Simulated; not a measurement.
Relaxation of SnH4 (intended: SMILES [SnH4]; every atom displaced at random, sigma 0.10 A). Method: frozen-core CCSD(T)/def2-TZVP with def2 ECPs, restricted.

Input:
```yaml
crystal:
  periodic: [false, false, false]
  atoms:
    - { symbol: Sn, position_ang: [0.0223, 0.0784, 0.0667] }
    - { symbol: H, position_ang: [-0.9855, 1.2157, -0.4657] }
    - { symbol: H, position_ang: [0.2191, -1.1182, -1.2084] }
    - { symbol: H, position_ang: [-0.627, -0.7162, 1.3698] }
    - { symbol: H, position_ang: [1.371, 0.5403, 0.2375] }
basis:
  gaussian: { orbitals: def2-TZVP }
correlation:
  method: ccsd_t
scf:
  omitted_lower_state_checks: [cluster_reference, increment]
magnetization:
  spin_polarized: false
relax:
  f_tol: 0.004
  max_steps: 150
  escape_saddle: false
```

Output:

```
[...]
cycle   2  -9.62502229 eV  change   -3.2e-1 eV  update   2.4e-2  0.09 s
cycle   3  -9.65152972 eV  change   -2.7e-2 eV  update   9.4e-3  0.10 s
cycle   4  -9.64647721 eV  change    5.1e-3 eV  update   2.4e-3  0.10 s
cycle   5  -9.64621536 eV  change    2.6e-4 eV  update   5.7e-4  0.09 s
cycle   6  -9.64603048 eV  change    1.8e-4 eV  update   1.6e-4  0.09 s
cycle   7  -9.64602730 eV  change    3.2e-6 eV  update   3.4e-5  0.10 s
cycle   8  -9.64603732 eV  change   -1.0e-5 eV  update   8.6e-6  0.10 s
perturbative tasks: 0 of 1200
perturbative tasks: 60 of 1200
perturbative tasks: 120 of 1200
perturbative tasks: 180 of 1200
perturbative tasks: 240 of 1200
perturbative tasks: 300 of 1200
perturbative tasks: 360 of 1200
perturbative tasks: 420 of 1200
perturbative tasks: 480 of 1200
perturbative tasks: 540 of 1200
perturbative tasks: 600 of 1200
perturbative tasks: 660 of 1200
perturbative tasks: 720 of 1200
perturbative tasks: 780 of 1200
perturbative tasks: 840 of 1200
perturbative tasks: 900 of 1200
perturbative tasks: 960 of 1200
perturbative tasks: 1020 of 1200
perturbative tasks: 1080 of 1200
perturbative tasks: 1140 of 1200
perturbative correction -0.21338827 eV, -0.0078418743 hartree
the calculation of the forces begins
relax step   2: F+E_penalty+E_count = -5877.78904054 eV  Δ(F+E_penalty+E_count) = -8.428e-1 eV  max|allowed force component| = 7.832e-1 eV/Å  Δτ_max = 0.1947 Å  (36 SCF iters, accepted)
these checks for a lower state are left out or cut short: starts, cluster_reference, orbital_swaps, neighbouring_geometries, increment
integrals: 0.05 GiB planned
748 factors; integrals over basis functions are off by at most 3.2e-4 eV
mean field: 0.12 GiB planned
mean field -5867.95919158 eV, -215.6435228449 hartree, gradient 2.2e-6 eV, S^2 0.000000; 0 other end points of the search recorded, 0 dependent functions left out
4 core orbitals not correlated
reference -5867.95919158 eV, -215.6435228449 hartree; 9, 9 occupied and 61, 61 virtual orbitals, 748 factors
densities: 0.25 GiB planned
second order -9.13190116 eV of doubles, -0.00000000 eV of singles
coupled cluster: 0.19 GiB planned
cycle   1  -9.29459774 eV  change   -1.6e-1 eV  update   7.8e-2  0.11 s
cycle   2  -9.61600990 eV  change   -3.2e-1 eV  update   2.4e-2  0.10 s
cycle   3  -9.64282753 eV  change   -2.7e-2 eV  update   9.5e-3  0.10 s
cycle   4  -9.63782737 eV  change    5.0e-3 eV  update   2.4e-3  0.09 s
cycle   5  -9.63756324 eV  change    2.6e-4 eV  update   5.7e-4  0.10 s
cycle   6  -9.63737419 eV  change    1.9e-4 eV  update   1.6e-4  0.09 s
cycle   7  -9.63737022 eV  change    4.0e-6 eV  update   3.3e-5  0.09 s
cycle   8  -9.63737996 eV  change   -9.7e-6 eV  update   8.5e-6  0.09 s
perturbative tasks: 0 of 1200
perturbative tasks: 60 of 1200
perturbative tasks: 120 of 1200
perturbative tasks: 180 of 1200
perturbative tasks: 240 of 1200
perturbative tasks: 300 of 1200
perturbative tasks: 360 of 1200
perturbative tasks: 420 of 1200
perturbative tasks: 480 of 1200
perturbative tasks: 540 of 1200
perturbative tasks: 600 of 1200
perturbative tasks: 660 of 1200
perturbative tasks: 720 of 1200
perturbative tasks: 780 of 1200
perturbative tasks: 840 of 1200
perturbative tasks: 900 of 1200
perturbative tasks: 960 of 1200
perturbative tasks: 1020 of 1200
perturbative tasks: 1080 of 1200
perturbative tasks: 1140 of 1200
perturbative correction -0.21434639 eV, -0.0078770846 hartree
the calculation of the forces begins
mean field evaluation 32: about -5867.9592 eV, gradient 2.2e-6 eV
relax step   3: F+E_penalty+E_count = -5877.81091793 eV  Δ(F+E_penalty+E_count) = -2.188e-2 eV  max|allowed force component| = 8.499e-3 eV/Å  Δτ_max = 0.0348 Å  (31 SCF iters, accepted)
these checks for a lower state are left out or cut short: starts, cluster_reference, orbital_swaps, neighbouring_geometries, increment
integrals: 0.05 GiB planned
748 factors; integrals over basis functions are off by at most 3.2e-4 eV
mean field: 0.12 GiB planned
mean field -5867.95925953 eV, -215.6435253422 hartree, gradient 8.9e-7 eV, S^2 0.000000; 0 other end points of the search recorded, 0 dependent functions left out
4 core orbitals not correlated
reference -5867.95925953 eV, -215.6435253422 hartree; 9, 9 occupied and 61, 61 virtual orbitals, 748 factors
densities: 0.25 GiB planned
second order -9.13181701 eV of doubles, -0.00000000 eV of singles
coupled cluster: 0.19 GiB planned
cycle   1  -9.29453644 eV  change   -1.6e-1 eV  update   7.8e-2  0.09 s
cycle   2  -9.61596199 eV  change   -3.2e-1 eV  update   2.4e-2  0.08 s
cycle   3  -9.64278219 eV  change   -2.7e-2 eV  update   9.5e-3  0.10 s
cycle   4  -9.63778197 eV  change    5.0e-3 eV  update   2.4e-3  0.08 s
cycle   5  -9.63751790 eV  change    2.6e-4 eV  update   5.7e-4  0.08 s
cycle   6  -9.63732865 eV  change    1.9e-4 eV  update   1.6e-4  0.07 s
cycle   7  -9.63732456 eV  change    4.1e-6 eV  update   3.3e-5  0.07 s
cycle   8  -9.63733444 eV  change   -9.9e-6 eV  update   8.5e-6  0.08 s
perturbative tasks: 0 of 1200
perturbative tasks: 60 of 1200
perturbative tasks: 120 of 1200
perturbative tasks: 180 of 1200
perturbative tasks: 240 of 1200
perturbative tasks: 300 of 1200
perturbative tasks: 360 of 1200
perturbative tasks: 420 of 1200
perturbative tasks: 480 of 1200
perturbative tasks: 540 of 1200
perturbative tasks: 600 of 1200
perturbative tasks: 660 of 1200
perturbative tasks: 720 of 1200
perturbative tasks: 780 of 1200
perturbative tasks: 840 of 1200
perturbative tasks: 900 of 1200
perturbative tasks: 960 of 1200
perturbative tasks: 1020 of 1200
perturbative tasks: 1080 of 1200
perturbative tasks: 1140 of 1200
perturbative correction -0.21435195 eV, -0.0078772888 hartree
the calculation of the forces begins
relax step   4: F+E_penalty+E_count = -5877.81094593 eV  Δ(F+E_penalty+E_count) = -2.799e-5 eV  max|allowed force component| = 2.014e-4 eV/Å  Δτ_max = 0.0022 Å  (24 SCF iters, accepted)
these checks for a lower state are left out or cut short: cluster_reference, increment
integrals: 0.05 GiB planned
748 factors; integrals over basis functions are off by at most 3.2e-4 eV
mean field: 0.12 GiB planned
mean field -5867.95925953 eV, -215.6435253422 hartree, gradient 8.9e-7 eV, S^2 0.000000; 1 other end points of the search recorded, 0 dependent functions left out
4 core orbitals not correlated
reference -5867.95925953 eV, -215.6435253422 hartree; 9, 9 occupied and 61, 61 virtual orbitals, 748 factors
densities: 0.25 GiB planned
second order -9.13181701 eV of doubles, -0.00000000 eV of singles
coupled cluster: 0.19 GiB planned
cycle   1  -9.29453645 eV  change   -1.6e-1 eV  update   7.8e-2  0.09 s
cycle   2  -9.61596199 eV  change   -3.2e-1 eV  update   2.4e-2  0.08 s
cycle   3  -9.64278219 eV  change   -2.7e-2 eV  update   9.5e-3  0.08 s
cycle   4  -9.63778196 eV  change    5.0e-3 eV  update   2.4e-3  0.08 s
cycle   5  -9.63751790 eV  change    2.6e-4 eV  update   5.7e-4  0.08 s
cycle   6  -9.63732864 eV  change    1.9e-4 eV  update   1.6e-4  0.08 s
cycle   7  -9.63732454 eV  change    4.1e-6 eV  update   3.3e-5  0.08 s
cycle   8  -9.63733443 eV  change   -9.9e-6 eV  update   8.5e-6  0.08 s
perturbative tasks: 0 of 1200
perturbative tasks: 60 of 1200
perturbative tasks: 120 of 1200
perturbative tasks: 180 of 1200
perturbative tasks: 240 of 1200
perturbative tasks: 300 of 1200
perturbative tasks: 360 of 1200
perturbative tasks: 420 of 1200
perturbative tasks: 480 of 1200
perturbative tasks: 540 of 1200
perturbative tasks: 600 of 1200
perturbative tasks: 660 of 1200
perturbative tasks: 720 of 1200
perturbative tasks: 780 of 1200
perturbative tasks: 840 of 1200
perturbative tasks: 900 of 1200
perturbative tasks: 960 of 1200
perturbative tasks: 1020 of 1200
perturbative tasks: 1080 of 1200
perturbative tasks: 1140 of 1200
perturbative correction -0.21435195 eV, -0.0078772887 hartree
the calculation of the forces begins
Total energy: -5877.81094591 eV, -216.0055681387 hartree
Atom 0 at    -0.000017    -0.000026    -0.000046 Å, force    -0.000004     0.000092     0.000092 eV/Å
Atom 1 at    -1.038022     1.245641    -0.500408 Å, force     0.000054    -0.000025    -0.000201 eV/Å
Atom 2 at     0.135389    -1.154487    -1.236341 Å, force    -0.000137     0.000127     0.000177 eV/Å
Atom 3 at    -0.629541    -0.734994     1.393879 Å, force     0.000091    -0.000190    -0.000064 eV/Å
Atom 4 at     1.532091     0.643866     0.342817 Å, force    -0.000004    -0.000004    -0.000004 eV/Å
Dipole moment:     0.000003    -0.000028    -0.000028 e Å
Checks for a lower state left out: cluster_reference, increment
```

Vibrations at the relaxed geometry, end of the output:

```
perturbative tasks: 660 of 1200
perturbative tasks: 720 of 1200
perturbative tasks: 780 of 1200
perturbative tasks: 840 of 1200
perturbative tasks: 900 of 1200
perturbative tasks: 960 of 1200
perturbative tasks: 1020 of 1200
perturbative tasks: 1080 of 1200
perturbative tasks: 1140 of 1200
perturbative correction -0.21433962 eV, -0.0078768357 hartree
the calculation of the forces begins
Total energy: -5877.81094259 eV, -216.0055680170 hartree
Atom 0 at    -0.000017    -0.000027    -0.000046 Å, force    -0.000007     0.000092     0.000092 eV/Å
Atom 1 at    -1.038022     1.245641    -0.500408 Å, force     0.000054    -0.000025    -0.000201 eV/Å
Atom 2 at     0.135389    -1.154486    -1.236341 Å, force    -0.000137     0.000126     0.000177 eV/Å
Atom 3 at    -0.629541    -0.734993     1.393879 Å, force     0.000091    -0.000190    -0.000065 eV/Å
Atom 4 at     1.532091     0.643866     0.342817 Å, force    -0.000001    -0.000003    -0.000003 eV/Å
Dipole moment:     0.000003    -0.000028    -0.000028 e Å
Vibrations: 692.53 692.54 692.56 762.20 762.23 1999.08 1999.11 1999.12 2002.30 cm⁻¹, zero-point energy 0.719212 eV
Checks for a lower state left out: cluster_reference, increment
```

Outcome: the intended bonds are there; minimum. Frozen orbitals beyond the core potentials: 4. Bonds are judged by distance (1.2 times the sum of covalent radii, 1.32 for bridging hydrogen, 1.5 where pieces are held stiffly; atoms across a flat four-ring of two O, N, S or halogen bridges, and doubly bridged s-block atoms, are not joined).
